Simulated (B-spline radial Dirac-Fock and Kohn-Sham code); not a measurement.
**Run log: Li**

ΔSCF core binding energies without Breit or QED terms, calculated with a radial atomic solver. Keys: rel is the Hamiltonian (dirac, or spin-free x2c and nr, where L3 and M5 stand for the whole 2p and 3d shells), method is hf or an exchange,correlation pair (spin-unpolarised, also for the hole states), nuc the nuclear model, radius_factor scales its radius, rmax is the box in bohr, h the logarithmic mesh step, order the B-spline order, points the quadrature points per cell, c_factor scales the speed of light, and damp, ndamp, maxit and tol steer the iteration. The run stops when the commutator error falls below 10·tol·max(1, Z/10), or the numerical noise floor, and the energy has settled to about 1e-8 Ha; the virial ratio is −V/T.

Input (task.json):

```json
{"items": [{"Z": 3, "q": 0, "cfg": [[1, 0, 2], [2, 0, 1]], "A": 7, "rrms": 2.444, "do": "settings", "holes": ["K", "L3", "M5"],
  "settings": [{"rel": "dirac", "method": "hf", "nuc": "fermi", "radius_factor": 1.0, "rmax": 45.0, "h": 0.3, "order": 8, "points": 10, "c_factor": 10.0, "maxit": 60, "damp": 0.5, "ndamp": 3, "tol": 1e-08}]}]}
```

Command: `python xray2_run.py task.json out`

Ground-state iterations:

```
iter   energy (Ha)        error
   1       -7.29798304  1.15e-01
   2       -7.43239627  7.53e-03
   3       -7.43264985  3.82e-03
   4       -7.43271288  1.96e-03
   5       -7.43273474  1.19e-04
   6       -7.43273481  5.14e-06
   7       -7.43273481  4.99e-08
```

The ground state converged in 7 iterations, with total energy -7.43273 Ha, virial ratio 2.00000 and highest orbital energy -5.34 eV. Holes are computed only in closed shells, and unreliable hole states are left out.
